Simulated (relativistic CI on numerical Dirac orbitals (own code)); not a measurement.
Inner-shell lines of Ru11+

These numbers are calculated, not measured: Dirac-Coulomb-Breit CI, separate exchange-only KLI orbitals for each configuration, a model potential for QED, unscaled Slater integrals (own radial code, finite nucleus).

Configurations in the expansion (outside the closed core [Ne] 3s2 3d10): 3p⁶4s²4p³, 3p⁵4s²4p³4d, 3p⁵4s²4p³5s, 3p⁵4s²4p³5d, 3p⁶4s4p⁴, 3p⁵4s4p⁴5s. Levels of other configurations are missing.

The table holds the strongest lines. The upper levels have an inner-shell vacancy. Auger decay, open to those above the ionisation limit, is not computed, and radiative decays to configurations outside the model are missing too. Absolute energies can be off by a few tenths of a per cent, and with unscaled integrals term splittings come out 10 to 25 % too wide, so close lines can change order. LS names give the leading component, which can be well under half, for lower levels too. Brackets number the levels in order of energy.

```csv
E (eV),Upper,Lower,A (s⁻¹),gA (s⁻¹)
497.82,3p⁵4s²4p³4d ⁴P5/2 [28],3p⁶4s²4p³ ⁴S°3/2 [1],2.34e+11,1.40e+12
498.46,3p⁵4s²4p³4d ²P3/2 [53],3p⁶4s²4p³ ²D°3/2 [2],3.84e+11,1.53e+12
498.48,3p⁵4s²4p³4d ²D5/2 [60],3p⁶4s²4p³ ²D°5/2 [3],3.30e+11,1.98e+12
499.66,3p⁵4s²4p³4d ²F7/2 [67],3p⁶4s²4p³ ²D°5/2 [3],6.57e+11,5.26e+12
499.82,3p⁵4s²4p³4d ²F5/2 [58],3p⁶4s²4p³ ²D°3/2 [2],1.12e+12,6.71e+12
500.13,3p⁵4s²4p³4d ⁴P3/2 [35],3p⁶4s²4p³ ⁴S°3/2 [1],9.29e+11,3.72e+12
500.36,3p⁵4s²4p³4d ⁴P5/2 [36],3p⁶4s²4p³ ⁴S°3/2 [1],8.22e+11,4.93e+12
500.44,3p⁵4s²4p³4d ⁴P1/2 [37],3p⁶4s²4p³ ⁴S°3/2 [1],8.52e+11,1.70e+12
500.44,3p⁵4s²4p³4d ²P1/2 [90],3p⁶4s²4p³ ²P°1/2 [4],8.95e+11,1.79e+12
500.53,3p⁵4s²4p³4d ⁴D5/2 [62],3p⁶4s²4p³ ²D°3/2 [2],2.61e+11,1.56e+12
501.05,3p⁵4s²4p³4d ⁴D3/2 [73],3p⁶4s²4p³ ²D°5/2 [3],3.43e+11,1.37e+12
501.22,3p⁵4s²4p³4d ²F7/2 [74],3p⁶4s²4p³ ²D°5/2 [3],5.85e+11,4.68e+12
501.44,3p⁵4s²4p³4d ²D5/2 [112],3p⁶4s²4p³ ²P°3/2 [5],8.69e+11,5.22e+12
501.53,3p⁵4s²4p³4d ⁴D5/2 [76],3p⁶4s²4p³ ²D°5/2 [3],2.69e+11,1.61e+12
501.98,3p⁵4s²4p³4d ²D3/2 [101],3p⁶4s²4p³ ²P°1/2 [4],1.05e+12,4.19e+12
502.30,3p⁵4s²4p³4d ²D3/2 [114],3p⁶4s²4p³ ²P°3/2 [5],4.86e+11,1.94e+12
502.74,3p⁵4s²4p³4d ⁴P5/2 [115],3p⁶4s²4p³ ²P°3/2 [5],2.39e+11,1.43e+12
503.32,3p⁵4s²4p³4d ²P3/2 [121],3p⁶4s²4p³ ²P°3/2 [5],7.72e+11,3.09e+12
503.93,3p⁵4s²4p³4d ²P1/2 [122],3p⁶4s²4p³ ²P°3/2 [5],6.72e+11,1.34e+12
516.68,3p⁵4s²4p³4d ²D3/2 [140],3p⁶4s²4p³ ²D°3/2 [2],4.92e+11,1.97e+12
517.57,3p⁵4s²4p³4d ⁴P3/2 [127],3p⁶4s²4p³ ⁴S°3/2 [1],5.00e+11,2.00e+12
517.81,3p⁵4s²4p³4d ⁴P1/2 [128],3p⁶4s²4p³ ⁴S°3/2 [1],7.47e+11,1.49e+12
521.74,3p⁵4s²4p³4d ²D5/2 [193],3p⁶4s²4p³ ²P°3/2 [5],4.20e+11,2.52e+12
522.70,3p⁵4s²4p³4d ²F5/2 [167],3p⁶4s²4p³ ²D°3/2 [2],2.27e+11,1.36e+12
525.06,3p⁵4s²4p³4d ²G7/2 [179],3p⁶4s²4p³ ²D°5/2 [3],3.82e+11,3.06e+12
587.68,3p⁵4s²4p³5d ²D5/2 [322],3p⁶4s²4p³ ²D°3/2 [2],2.42e+11,1.45e+12
588.26,3p⁵4s²4p³5d ²D3/2 [327],3p⁶4s²4p³ ²D°3/2 [2],3.69e+11,1.48e+12
588.28,3p⁵4s²4p³5d ⁴P5/2 [292],3p⁶4s²4p³ ⁴S°3/2 [1],4.17e+11,2.50e+12
588.35,3p⁵4s²4p³5d ²F7/2 [352],3p⁶4s²4p³ ²D°5/2 [3],3.19e+11,2.55e+12
588.59,3p⁵4s²4p³5d ²P3/2 [356],3p⁶4s²4p³ ²D°5/2 [3],7.10e+11,2.84e+12
588.59,3p⁵4s²4p³5d ²D5/2 [357],3p⁶4s²4p³ ²D°5/2 [3],6.18e+11,3.71e+12
589.68,3p⁵4s²4p³5d ²D5/2 [418],3p⁶4s²4p³ ²P°3/2 [5],3.41e+11,2.04e+12
590.05,3p⁵4s²4p³5d ²P3/2 [421],3p⁶4s²4p³ ²P°3/2 [5],4.69e+11,1.88e+12
610.97,3p⁵4s²4p³5d ⁴F5/2 [492],3p⁶4s²4p³ ²D°5/2 [3],2.29e+11,1.37e+12
611.59,3p⁵4s²4p³5d ²F5/2 [482],3p⁶4s²4p³ ²D°3/2 [2],2.98e+11,1.79e+12
```

Timing: the calculation behind this took 0.64 s (wall time) on one thread (processor not recorded).
